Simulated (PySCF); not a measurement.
Structure problem from calculated spectra and properties.

Formula: C6H17GaS.

| Item | Value |
| --- | --- |
| 1H NMR | chemical shifts (computed TMS as zero) by class: 1.74 (2 H), 1.23 (9 H), 0.34 (6 H) ppm [GIAO B3LYP/pcSseg-1 (pcSseg-2 on Ga)] |
| Dipole | 2.12 D [PBE0/def2-SVPD] |
| Polarisability | 127.6 au [PBE0/def2-SVPD] |
| 13C NMR | chemical shifts (computed TMS as zero) by class: 15.4 (3 C), 10.1 (3 C) ppm [GIAO B3LYP/pcSseg-1 (pcSseg-2 on Ga)] |
| Triplet | lowest triplet excitation (Tamm–Dancoff): 5.11 eV [TDA PBE0/def2-SVPD] |
| Rotational structure | rotational constants A, B, C: 1.177, 0.857, 0.824 GHz [PBE0-D3(BJ)/def2-SVP] |
| UV, first state | lowest singlet excitation: 5.15 eV (241 nm, f = 0.004) [TDDFT PBE0/def2-SVPD] |
| NMR, other nuclei | isotropic shieldings of nuclei other than C and H, by class: 661 (1 S), 1217 (1 Ga) ppm [GIAO B3LYP/pcSseg-1 (pcSseg-2 on Ga)] |

The electronic properties come from PySCF, for the isolated species, density fitting. Levels stand in brackets. NMR shifts are as computed; neighbouring signals can stand in another order in a measured spectrum. Geometry: PBE0-D3(BJ)/def2-SVP, one conformer, isolated molecule. The calculation is non-relativistic and has no spin–orbit coupling, an omission that weighs most on gallium. NMR classes are plain means over equivalent atoms (diastereotopic ones count apart unless rotation or inversion swaps them), as if these changed places fast.

Question: What is the compound? Reason from the data.

Answer: 6 carbons fall into 2 classes; from least to most shielded: carbon bonded to C and 3 H (15.4 ppm, 3 C, up to 2.1 ppm apart in this geometry), carbon bonded to C, Ga and 2 H (10.1 ppm, 3 C, up to 3.3 ppm apart in this geometry). Hydrogen classes from least to most shielded: 2 H on a sulfur bonded to Ga and 2 H (1.74 ppm, a mean of values up to 0.6 ppm apart in this geometry), 9 H on 3 like atoms (carbon bonded to C and 3 H) (1.23 ppm, a mean of values up to 0.9 ppm apart in this geometry), 6 H on 3 like atoms (carbon bonded to C, Ga and 2 H) (0.34 ppm, a mean of values up to 0.5 ppm apart in this geometry). The other shieldings belong to: 661 ppm, sulfur bonded to Ga and 2 H; 1217 ppm, gallium bonded to 3 C and S. The optimised geometry has point group C1 and is an asymmetric top. Structure: Ga(H2S)Et3, `C[CH2][Ga](<-[SH2])([CH2]C)[CH2]C`. The assignments are read from this structure; whether some other isomer fits the data as well wasn't checked. NMR values of atoms bound to Ga lack the spin–orbit term that these neighbours bring.

Wall times with 25 atoms in the input: B3LYP/pcSseg-1 Ga:pcSseg-2 NMR shielding, 29 s; TDDFT PBE0/def2-SVPD, 60 s; PBE0-D3(BJ)/def2-SVP geometry optimisation, 4.8 min. They ran on 2 threads of Intel Xeon 6975P-C. The times give a sense of scale, and aren't a controlled comparison. The hosts were shared with other jobs, which can slow a run.
